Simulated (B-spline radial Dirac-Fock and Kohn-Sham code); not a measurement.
The computed values come from a radial finite-basis atomic code: Dirac-Fock energy differences between relaxed states, corrected for Breit and QED terms. Free neutral atoms.

Question: Order these X-ray lines by photon energy, lowest first.
A. Au Lγ5
B. Rn Lγ5
C. Rh Kβ1
D. Rn Lα2
E. Po Lβ2
F. Cm Lα1

Answer: D (11596.6 eV), A (12965.9 eV), E (13336.2 eV), F (14957.7 eV), B (16231.5 eV), C (22720.3 eV).
